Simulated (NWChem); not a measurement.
|  | SMILES | formula | geometry optimised at |
|---|---|---|---|
| A | CC(F)(F)[SiH2]F | C2H5F3Si | PBE0/def2-SVP |
| B | F[SiH2]CC(F)F | C2H5F3Si | PBE0/def2-SVP |
| C | [C@@H](F)(C)[SiH](F)F | C2H5F3Si | PBE0/def2-SVP |
| D | [SiH3][Si@H](N)O | Si2NH7O | B3LYP/6-31G* (spherical d) |

Problem. Rank by dipole moment, lowest first, as NWChem gives it at PW6B95/def2-TZVP. Flexible species stand in one conformer each, which need not be the lowest.

Solution. D (0.51 D), B (0.89 D), A (1.55 D), C (3.19 D)
